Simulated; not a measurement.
Relaxations of different proposals for one formula. [GaH3]+. Multiplicity 2 throughout.

Method: frozen-core CCSD(T)/def2-TZVP, unrestricted as run.

```
                               start                                                                                                                                                                                first stationary point       final structure  point group  ΔE (kcal/mol)
-  ---------------------------------  ----------------------------------------------------------------------------------------------------------------------------------------------------------------------------------------------------  --------------------  -----------  -------------
A  pyramidal, angles summing to 284°  first-order saddle (C2v; planar with angles of 69°, 146° and 146°; against the end: Ga–H 1.53/1.66 against 1.53/2.11 Å; sorted bond angles differing by up to 51°, perhaps another electronic state)  same bonds, T-shaped          C2v            0.0
B                    trigonal planar                                                                                                                                                                                               minimum  same bonds, T-shaped          C2v            0.0
C                           T-shaped                                                                                                                                                                                               minimum  same bonds, T-shaped          C2v            0.0
```

A symmetric start tends to keep its symmetry and may stop on a saddle point; such points were followed down their imaginary modes. ΔE is the electronic energy of the final structure above the lowest one found. Bonds are judged by distance (1.2 times the sum of covalent radii, 1.32 for bridging hydrogen, 1.5 where pieces are held stiffly; atoms across a flat four-ring of two O, N, S or halogen bridges, and doubly bridged s-block atoms, are not joined). An optimiser finds the nearest stationary point, so a lower structure may exist.
